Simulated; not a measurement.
Steps of a relaxation of CH3BFI (`CB(F)I`) with RKS PBE0-D4/def2-TZVP.

```sh
$ dft run in.yaml --threads 2 --pin off --events-out ev --progress --plain --max-ram 32768MiB --backend cpu
```

```yaml
crystal:
  periodic: [false, false, false]
  atoms:
    - {symbol: C, position_ang: [0.054432, 0.758802, -0.018279]}
    - {symbol: B, position_ang: [0.082031, -0.797108, 0.112992]}
    - {symbol: F, position_ang: [0.920527, -1.399381, 0.951646]}
    - {symbol: I, position_ang: [-1.217358, -2.096096, -1.028205]}
    - {symbol: H, position_ang: [-0.660414, 1.141027, -0.767657]}
    - {symbol: H, position_ang: [-0.192443, 1.200782, 0.972152]}
    - {symbol: H, position_ang: [1.074425, 1.123974, -0.268350]}
basis:
  gaussian: {orbitals: def2-TZVP}
hamiltonian: {xc: pbe0, dispersion: d4}
relax: {f_tol: 0.005, max_steps: 150}
```

Positions (Å) and forces (eV/Å) along the path, 20 of 45 steps:

```xyz
7
step=1 energy=-12580.1893 eV
C     0.054    0.759   -0.018    0.059    0.264    0.043
B     0.082   -0.797    0.113    0.186   -0.132    0.187
F     0.921   -1.399    0.952   -0.404    0.295   -0.404
I    -1.217   -2.096   -1.028    0.177    0.156    0.158
H    -0.660    1.141   -0.768    0.347   -0.210    0.364
H    -0.192    1.201    0.972    0.106   -0.205   -0.455
H     1.074    1.124   -0.268   -0.471   -0.168    0.107
7
step=3 energy=-12580.2108 eV
C     0.056    0.755   -0.017   -0.005   -0.005   -0.004
B     0.079   -0.792    0.110    0.062    0.009    0.053
F     0.913   -1.384    0.942   -0.048    0.008   -0.045
I    -1.208   -2.080   -1.019   -0.006   -0.017   -0.003
H    -0.648    1.129   -0.756   -0.009    0.007   -0.009
H    -0.190    1.190    0.959   -0.005    0.000    0.011
H     1.060    1.114   -0.264    0.011   -0.002   -0.003
7
step=4 energy=-12580.2109 eV
C     0.056    0.756   -0.017   -0.005   -0.004   -0.009
B     0.080   -0.790    0.109    0.011    0.002    0.019
F     0.911   -1.385    0.940   -0.005    0.001   -0.009
I    -1.208   -2.084   -1.018   -0.002    0.000   -0.003
H    -0.648    1.131   -0.756   -0.002    0.001   -0.002
H    -0.191    1.190    0.959   -0.002   -0.001    0.005
H     1.061    1.115   -0.263    0.005    0.000   -0.001
7
step=6 energy=-12580.2110 eV
C     0.057    0.756   -0.017   -0.001   -0.002   -0.001
B     0.082   -0.790    0.109    0.001    0.000    0.000
F     0.918   -1.386    0.933    0.000    0.000   -0.001
I    -1.216   -2.082   -1.010    0.000    0.000    0.001
H    -0.642    1.129   -0.763    0.001    0.001    0.001
H    -0.201    1.187    0.957   -0.001    0.001    0.000
H     1.063    1.118   -0.254    0.000    0.001    0.000
7
step=7 energy=-12580.2107 eV rejected
C     0.063    0.757   -0.022    0.054   -0.027    0.055
B     0.097   -0.793    0.097   -0.025    0.049    0.021
F     0.965   -1.392    0.886   -0.016    0.006   -0.033
I    -1.268   -2.073   -0.957    0.032    0.013    0.018
H    -0.600    1.121   -0.805    0.025    0.015    0.026
H    -0.273    1.171    0.940    0.023   -0.033   -0.096
H     1.077    1.142   -0.185   -0.092   -0.023    0.009
7
step=8 energy=-12580.2111 eV
C     0.060    0.756   -0.019    0.010   -0.025    0.021
B     0.087   -0.791    0.104    0.007    0.021   -0.014
F     0.942   -1.389    0.908   -0.004    0.003    0.001
I    -1.241   -2.078   -0.984    0.002    0.004    0.007
H    -0.620    1.126   -0.784    0.004    0.008    0.005
H    -0.237    1.180    0.948    0.003   -0.005   -0.023
H     1.070    1.129   -0.219   -0.022   -0.006    0.003
7
step=9 energy=-12580.2103 eV rejected
C     0.065    0.756   -0.024    0.072    0.044    0.089
B     0.101   -0.792    0.093    0.000    0.007    0.037
F     0.985   -1.395    0.863   -0.049    0.027   -0.058
I    -1.289   -2.070   -0.933    0.041    0.021    0.026
H    -0.580    1.120   -0.823    0.049    0.005    0.057
H    -0.303    1.163    0.932    0.049   -0.057   -0.163
H     1.083    1.150   -0.155   -0.162   -0.047    0.012
7
step=12 energy=-12580.2115 eV
C     0.063    0.754   -0.023    0.021    0.055    0.011
B     0.097   -0.791    0.093   -0.001   -0.025    0.020
F     0.981   -1.390    0.865   -0.010   -0.006   -0.016
I    -1.282   -2.073   -0.935    0.004   -0.003    0.002
H    -0.581    1.127   -0.818    0.015   -0.008    0.016
H    -0.297    1.162    0.931    0.009   -0.010   -0.037
H     1.079    1.142   -0.159   -0.039   -0.002    0.004
7
step=15 energy=-12580.2120 eV
C     0.071    0.755   -0.024   -0.016   -0.012   -0.001
B     0.111   -0.792    0.086   -0.120    0.046   -0.103
F     1.023   -1.400    0.808    0.113   -0.062    0.086
I    -1.328   -2.064   -0.877    0.009    0.016    0.009
H    -0.532    1.120   -0.854    0.007   -0.003    0.002
H    -0.367    1.147    0.903   -0.002    0.009    0.003
H     1.083    1.165   -0.089    0.009    0.006    0.003
7
step=21 energy=-12580.2132 eV
C     0.075    0.755   -0.023    0.001   -0.003    0.002
B     0.120   -0.793    0.077   -0.004    0.002   -0.003
F     1.066   -1.409    0.754    0.006    0.001    0.001
I    -1.368   -2.052   -0.820   -0.003   -0.001    0.000
H    -0.482    1.116   -0.886    0.003    0.001   -0.001
H    -0.432    1.135    0.873   -0.002    0.001   -0.001
H     1.082    1.180   -0.022   -0.001    0.001    0.002
7
step=23 energy=-12580.2137 eV
C     0.079    0.755   -0.020   -0.008    0.047    0.022
B     0.133   -0.792    0.066    0.031   -0.065    0.061
F     1.113   -1.416    0.688   -0.061    0.033   -0.054
I    -1.414   -2.040   -0.751    0.024    0.012    0.006
H    -0.421    1.112   -0.921    0.023    0.000    0.033
H    -0.507    1.120    0.835    0.036   -0.021   -0.060
H     1.078    1.194    0.058   -0.045   -0.006   -0.009
7
step=27 energy=-12580.2138 eV rejected
C     0.084    0.755   -0.009   -0.061    0.088    0.040
B     0.147   -0.794    0.057    0.035   -0.040    0.028
F     1.178   -1.432    0.571   -0.064    0.036   -0.038
I    -1.473   -2.025   -0.641    0.033    0.022    0.010
H    -0.316    1.107   -0.965    0.046   -0.028    0.089
H    -0.617    1.107    0.763    0.102   -0.040   -0.107
H     1.059    1.214    0.180   -0.090   -0.038   -0.023
7
step=30 energy=-12580.2145 eV
C     0.082    0.755   -0.011    0.000   -0.004    0.009
B     0.142   -0.794    0.062    0.021   -0.007    0.002
F     1.162   -1.429    0.600   -0.027    0.016   -0.012
I    -1.457   -2.027   -0.672    0.006    0.004    0.005
H    -0.343    1.105   -0.953    0.004   -0.002    0.009
H    -0.588    1.113    0.781    0.008   -0.001   -0.012
H     1.063    1.209    0.147   -0.012   -0.007   -0.001
7
step=31 energy=-12580.2143 eV rejected
C     0.083    0.754   -0.010   -0.009    0.040    0.004
B     0.147   -0.794    0.054    0.001   -0.022    0.060
F     1.174   -1.432    0.576   -0.023    0.022   -0.034
I    -1.470   -2.025   -0.644    0.013    0.006   -0.008
H    -0.319    1.107   -0.962    0.014   -0.009    0.025
H    -0.612    1.107    0.764    0.034   -0.022   -0.037
H     1.058    1.213    0.176   -0.030   -0.016   -0.009
7
step=33 energy=-12580.2146 eV
C     0.082    0.755   -0.009   -0.005    0.016    0.011
B     0.145   -0.794    0.058    0.020   -0.016    0.015
F     1.174   -1.431    0.575   -0.021    0.016   -0.014
I    -1.468   -2.025   -0.647    0.002    0.003   -0.001
H    -0.320    1.106   -0.961    0.005   -0.005    0.009
H    -0.610    1.110    0.764    0.013   -0.006   -0.016
H     1.058    1.212    0.173   -0.013   -0.008   -0.004
7
step=34 energy=-12580.2146 eV
C     0.082    0.754   -0.007   -0.006    0.020    0.013
B     0.146   -0.794    0.057    0.026   -0.020    0.013
F     1.182   -1.432    0.558   -0.026    0.017   -0.014
I    -1.475   -2.023   -0.632    0.001    0.001    0.000
H    -0.305    1.105   -0.966    0.005   -0.005    0.008
H    -0.624    1.109    0.754    0.012   -0.006   -0.015
H     1.054    1.213    0.190   -0.012   -0.008   -0.005
7
step=37 energy=-12580.2147 eV
C     0.082    0.755   -0.002   -0.009    0.013    0.000
B     0.149   -0.794    0.055    0.024   -0.019    0.014
F     1.199   -1.435    0.522   -0.026    0.014   -0.013
I    -1.489   -2.020   -0.600    0.002    0.001    0.000
H    -0.273    1.102   -0.975    0.005   -0.003    0.013
H    -0.653    1.109    0.731    0.012   -0.005   -0.012
H     1.046    1.215    0.224   -0.008   -0.001   -0.002
7
step=40 energy=-12580.2147 eV
C     0.081    0.755    0.001   -0.001   -0.004   -0.005
B     0.151   -0.794    0.054   -0.002    0.003    0.001
F     1.209   -1.436    0.500   -0.001    0.000   -0.001
I    -1.498   -2.018   -0.581    0.001    0.000    0.001
H    -0.253    1.100   -0.980    0.002    0.000    0.004
H    -0.669    1.109    0.716    0.001   -0.001    0.000
H     1.040    1.217    0.245    0.000    0.001    0.001
7
step=42 energy=-12580.2147 eV
C     0.081    0.755    0.003   -0.002   -0.003   -0.002
B     0.152   -0.794    0.053   -0.005    0.005   -0.002
F     1.215   -1.437    0.483    0.002   -0.001    0.001
I    -1.503   -2.017   -0.567    0.002    0.001    0.001
H    -0.238    1.099   -0.984    0.002   -0.001    0.005
H    -0.681    1.108    0.705    0.003   -0.001   -0.002
H     1.036    1.218    0.260   -0.003   -0.001   -0.001
7
step=45 energy=-12580.2147 eV
C     0.080    0.755    0.006   -0.002    0.005    0.005
B     0.153   -0.794    0.051    0.004   -0.004    0.000
F     1.224   -1.438    0.462   -0.004    0.003   -0.001
I    -1.511   -2.016   -0.547    0.000    0.000    0.000
H    -0.218    1.099   -0.988    0.000   -0.001    0.001
H    -0.697    1.108    0.691    0.003    0.000   -0.003
H     1.030    1.219    0.280   -0.002   -0.002   -0.001
```

Hardware: 2 threads of a server CPU on a shared host. Wall time 2.2 min, peak host memory 0.39 GiB.
